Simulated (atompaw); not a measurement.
**Np: one change to a PAW (atompaw) potential, before and after**

atompaw 4.2.0.5 input, output lines left out:

```
Np 93
GGA-PBE scalarrelativistic loggrid 2001 logderivrange -6 5 276
7 7 6 5 0 0
7 0 1.75
7 1 0.25
6 2 1
5 3 4
0 0 0
c
c
c
c
c
v
v
c
c
c
c
v
v
c
c
c
v
c
v
3
3.00 2.55 2.20 2.10
n
n
y
1.15
n
y
0.05
n
bloechl sinc
4 1 troulliermartins
```

Change: local potential troulliermartins scheme with l = 4 at 1 Ry, radius 2.60 bohr.

Cutoffs: the cutoffs (Ry, on a coarse ladder) from which the occupation-weighted sum of valence levels, in a spherical-Bessel basis at the reference potential, stays within 10 and 1 mRy of its value at 400 Ry; they do not see the model core or the augmentation charge, which bear on the density cutoff.

Question: What does the change do?

Answer: The potential gets softer (55 Ry and 70 Ry → 35 Ry and 45 Ry); the bound ghost in s disappears. A state that the projectors do not describe sees the local part alone, so a deeper or shallower local part can create or remove a ghost.

| quantity | base | changed |
| --- | --- | --- |
| cutoff, loose | 55 Ry | 35 Ry |
| cutoff, tight | 70 Ry | 45 Ry |
| loose cutoff by channel (10 mRy a level) | s 40 Ry, p 30 Ry, d 30 Ry, f 40 Ry | s 15 Ry, p 18 Ry, d 18 Ry, f 30 Ry |
| bound ghosts | s | none |
| s: phases at 3.02 bohr within 0.05 rad from the reference energy up to (Ry; the scan ends near 5) | 0.1 | 0.9 |
| p: phases at 3.02 bohr within 0.05 rad from the reference energy up to (Ry; the scan ends near 5) | 0.8 | 1.0 |
| d: phases at 3.02 bohr within 0.05 rad from the reference energy up to (Ry; the scan ends near 5) | 2.9 | 3.0 |
| f: phases at 3.02 bohr within 0.05 rad from the reference energy up to (Ry; the scan ends near 5) | 1.7 | 1.6 |
| lowest overlap eigenvalue by channel | s 0.09, p 0.22, d 0.37, f 1.00 | s 0.29, p 0.47, d 0.58, f 1.00 |

 A true bound ghost makes a file unfit for plane-wave use even where its test errors are small: the radial tests pick states by their node count and pass the ghost by. The cutoffs see the waves, projectors and local potential, not the compensation charge or the core.

Timing: of two timed runs behind this, the shorter took 15 s of wall time and the longer 16 s, on one thread (processor not recorded).
